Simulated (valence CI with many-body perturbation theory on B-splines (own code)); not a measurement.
The numbers below are computed, except where a source is named.
## Sensitivity of CI+MBPT for Rn XIV

Level of theory: relativistic CI+MBPT: five valence electrons over a frozen Dirac-Fock core [Xe] 4f14, a basis of 6 s, 6 p, 5 d, 5 f, 1 g functions for each j, with the one-electron correlation potential Σ1 (screened to all orders), the two-electron term Σ2, the three-electron term Σ3, Breit, model QED; selected single and double excitations, second order for the rest, scaled by the run's own slope (own B-spline code, finite nucleus).

No measured levels were compared; by estimate terms of the open shell hold to 2 to 4 % of their energy, and close levels can change places. Only levels of the ground parity were solved; by the run's estimate the other parity begins above the list, which can be wrong where configurations are misplaced.

The reference run has the lowest level (5d3/2^4 5d5/2) J=5/2 and an ionisation energy of 264.658 eV. Its largest variational space holds 9998 state functions.

Levels are named by their leading jj configuration (3d3/2^4 stands for four electrons in 3d with j = 3/2), which in mixed levels can hold well under half, so a name can repeat and another be missing. Letters in brackets count levels of one name in rising energy.

Changed runs:
A. QED terms on → off; Breit term on → off
B. size limit of the variational space 10000 → 3000; second order for the rest on → off
C. QED terms on → off
D. logarithmic knot step 0.27 → 1.1 (bad on purpose)

Excitation energies of the reference run in cm⁻¹, and shifts in cm⁻¹:

```
                      Level  Reference        A       B       C       D
(5d3/2^3 5d5/2^2) J=5/2 [a]      29154     +393    +130     -76   +6321
(5d3/2^3 5d5/2^2) J=7/2 [a]      46373     +473    +186     -86   +6415
(5d3/2^3 5d5/2^2) J=3/2 [a]      48042     +433    -7.8     -87   +6511
   (5d3/2^3 5d5/2^2) J=11/2      50179     +563     +21     -89   +6841
    (5d3/2^3 5d5/2^2) J=9/2      54516     +557    +319     -96   +7065
(5d3/2^3 5d5/2^2) J=5/2 [b]      56479     +580    +345    -109   +7810
    (5d3/2^3 5d5/2^2) J=1/2      59438     +542    -521    -108   +7802
(5d3/2^3 5d5/2^2) J=7/2 [b]      65841     +511    +273     -94   +6547
(5d3/2^2 5d5/2^3) J=5/2 [a]      75797     +888    +409    -172  +13159
(5d3/2^3 5d5/2^2) J=3/2 [b]      81480     +624    +144    -125   +8930
(5d3/2^2 5d5/2^3) J=7/2 [a]      83713    +1036    +159    -193  +14150
   (5d3/2^2 5d5/2^3) J=11/2      86480    +1113    +112    -195  +14484
     Ionisation energy (eV)    264.658  +0.0016  -0.112  -0.015  +4.240
```

Run times: 5 timed runs behind this took 1.7 to 3.1 min of wall time each (median 3 min), on one thread of Arm Neoverse N1. The hosts were shared, so the times are rough.
